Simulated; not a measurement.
Reactions of CH$_{7}$ClO$_{2}$Si$_{2}$, SMILES `C[SiH](O)[SiH](O)Cl`.

Isolated molecules relaxed with PBE0-D4/def2-TZVP; ΔE leaves out vibrations. CBS: MP2 limit from def2 TZ/QZ plus the TZ coupled-cluster correction, frozen cores. This one scheme is used for every species. Functionals use def2-TZVPP. For Ge outer-core shells are correlated without core-valence functions, which leaves a few kJ/mol of doubt a bond. Scalar relativity is left out up to krypton. One conformer a species, not always the lowest.

```tsv
reaction	B2PLYP (kJ/mol)	ωB97X-V (kJ/mol)	CCSD/CBS(def2) (kJ/mol)	CCSD(T)/CBS(def2) (kJ/mol)
`C[Si@@H](O)[Si@H](O)Cl` + `O[SiH2][SiH3]` → `O[SiH2][SiH](O)Cl` + `C[SiH](O)[SiH3]`	-1	-1	-1	0
`C[Si@@H](O)[Si@H](O)Cl` + H₂ → `C[SiH2][SiH](O)Cl` + H₂O	63	62	59	61
`C[Si@@H](O)[Si@H](O)Cl` → `CO[Si](O)([SiH3])Cl`	60	57	63	63
`C[Si@@H](O)[Si@H](O)Cl` + `CBN` → `O[SiH2][SiH](O)Cl` + `CBNC`	76	76	79	79
`C[Si@@H](O)[Si@H](O)Cl` + `C=CC(C)Cl` → `C=C[Si@H](O)[Si@@H](O)Cl` + `CC(C)Cl`	7	5	5	5
`C[Si@@H](O)[Si@H](O)Cl` → `C[SiH](O)Cl` + `O[SiH]`	154	174	161	164
`C[Si@@H](O)[Si@H](O)Cl` + `C[SiH2][SiH2]Cl` → `C[SiH](C)[SiH2]Cl` + `O[SiH2][SiH](O)Cl`	5	4	5	5
`C[Si@@H](O)[Si@H](O)Cl` + `ClB1CC1` → `O[Si@@H](Cl)[Si@@H](O)Cl` + `CB1CC1`	-31	-32	-33	-31
`C[Si@@H](O)[Si@H](O)Cl` + `[OH][GeH2][C]1=CN1` → `C[SiH](O)[GeH2][OH]` + `O[SiH](Cl)C1=CN1`	-39	-34	-37	-37
`C[Si@@H](O)[Si@H](O)Cl` + `O[SiH2][CH2][GeH2][OH]` → `[OH][GeH2][CH2][SiH](O)Cl` + `C[SiH](O)[SiH2]O`	-2	-3	-2	-2
```

Largest T1 diagnostic: 0.016, for `O[SiH]`.

Wall times of runs on species here (2 to 14 atoms): PBE0-D4/def2-TZVPP single point (26 runs), 0.05 to 9 s each on 2 to 4 threads, plus one NVIDIA H100 GPU for 8 of the runs; PBE0-D4/def2-TZVP vibrational analysis (14 runs), 0.15 s to 7.8 min each on 2 to 4 threads. They ran on various AMD EPYC and Arm Neoverse processors (where recorded). Some hosts and some GPUs were shared, and the program was a development build.
